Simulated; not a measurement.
The mendelevium ion Md2+, 99 electrons, occupied as [Hg] 5f13 6p4 6f2 (not the ground configuration). Method: Dirac Kohn-Sham, PBEsol, spin-unpolarised, spherical densities, finite nucleus; open shells fill j = l - 1/2 first; Fermi nuclear charge, rms radius 5.89 fm (estimated from 0.836 A^(1/3) + 0.57 fm); computed with a radial shooting solver on a logarithmic mesh with Libxc functionals.

Normalised radial functions P(r) = r R(r) (large component), r in bohr:

```
   r/bohr * 6s1/2, o 6p3/2, + 5f5/2 (the largest magnitude, 1.1, reaches the edge; | marks zero, & curves that meet)
 0.001568                             &  *
 0.002176                             &  *
 0.003046                             &   *
 0.004228                             +o  *
 0.005869                             +o *
 0.008147                             +o *
  0.01131                             +*o
  0.01583                           * +  o
  0.02197                         *   +   o
   0.0305                        *    +   o
  0.04234                         *   |+ o
  0.05877                            o|*+
  0.08224                        o    |    + *
   0.1142                        o    |     *  +
   0.1585                         *   |o           +
     0.22                   *         |       o     +
   0.3079                             *    o+
   0.4274                     &       |             *
   0.5933       +          o          |     *
   0.8236   +        *                |   o
    1.143  *     +                    |                   o
      1.6           *    +            |                     o
    2.221                       &     |            o
    3.083                           +*|   o
     4.28                             &o
    5.941                             &
    8.314                             &
    11.54                             &
    16.02                             &
```

6s1/2: eigenvalue -91.279 eV, 5 radial nodes at r = 0.0129, 0.0543, 0.140, 0.306, 0.651 bohr, <r> = 1.22 bohr, 90 % of the charge inside 1.73 bohr. 6p3/2: eigenvalue -50.052 eV, 4 radial nodes at r = 0.0554, 0.155, 0.350, 0.775 bohr, <r> = 1.58 bohr, 90 % of the charge inside 2.27 bohr. 5f5/2: eigenvalue -36.200 eV, 1 radial node at r = 0.360 bohr, <r> = 1.02 bohr, 90 % of the charge inside 1.62 bohr.

Timing: the calculation behind this needed 0.21 s of wall time on one thread (processor not recorded).
